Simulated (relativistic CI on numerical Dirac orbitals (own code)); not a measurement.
## Db100+: sensitivity of the levels to the model

Base calculation: Dirac-Coulomb-Breit CI, orbitals from a KLI potential per configuration, model QED, unscaled Slater integrals.

Configurations in the expansion (outside the closed core 1s2): 2s2 2p, 2s 2p2, 2p3, 2s2 3s, 2s2 3p, 2s2 3d, 2p2 3s, 2p2 3p, 2s 2p 3s, 2p2 3d, 2s 2p 3p, 2s2 4s, 2s 2p 3d, 2s2 4p, 2s2 4d, 2s2 4f. Levels of other configurations are missing.

The lowest level and the first level of each name with at least 55 % of one term (blank where a level has no safe partner in the second run):

```
         Level  Base (eV)  Shift (eV)
2s2 2p 2P°_1/2        0.0         0.0
2s2 2p 2P°_3/2     8030.2       +80.8
 2s 2p2 4P_3/2     8381.9       +13.2
 2s 2p2 2D_5/2     8421.1       +50.8
 2s 2p2 2D_3/2     8556.3       +28.3
 2s 2p2 2P_1/2     8560.2       +12.4
 2s 2p2 4P_5/2    16437.9      +114.7
 2s 2p2 2S_1/2    16623.8       +79.5
 2s 2p2 2P_3/2    16625.5       +98.0
   2p3 4S°_3/2    17011.4       +32.4
   2p3 2D°_5/2    17026.6       +63.3
   2p3 2P°_1/2    17132.2       +22.3
 2s2 3s 2S_1/2    25673.2      +107.6
2s2 3p 2P°_1/2    25828.1       +89.0
```

At this charge energies of transitions that change n are usually good to better than 1 %, and those within a shell (Δn = 0) to a few per cent.

Question: One thing was changed in a second run, which moved the levels as shown. Which?
A. only the first 3 configurations
B. Breit term removed
C. QED terms removed
D. configuration mixing switched off

Answer: B. Breit term removed. The Breit term mainly narrows fine-structure intervals, so removing it widens them.

LS names give the leading component of a level, which can be under half, so a name can repeat, a term be missing and a line seem to break the LS rules.

Time and hardware: of two timed runs behind this, the shorter took 0.24 s of wall time and the longer 0.64 s, on one thread (processor not recorded).
